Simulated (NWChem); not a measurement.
```
              SMILES    formula       geometry optimised at
-  -----------------  ---------  --------------------------
A          CS[SiH2]O    CH6OSSi               PBE0/def2-SVP
B  C(=O)(O)[SiH](F)F  CH2F2O2Si  B3LYP/6-31G* (spherical d)
C       C(F)[SiH2]CF   C2H6F2Si               PBE0/def2-SVP
D        [Br][Be][F]      BeBrF               PBE0/def2-SVP
```

### Question
Rank by dipole moment, lowest first, as NWChem gives it at TPSSh/6-31G*. Flexible species stand in one conformer each, which need not be the lowest.

### Answer
D (0.11 D), C (1.31 D), A (2.25 D), B (2.54 D)
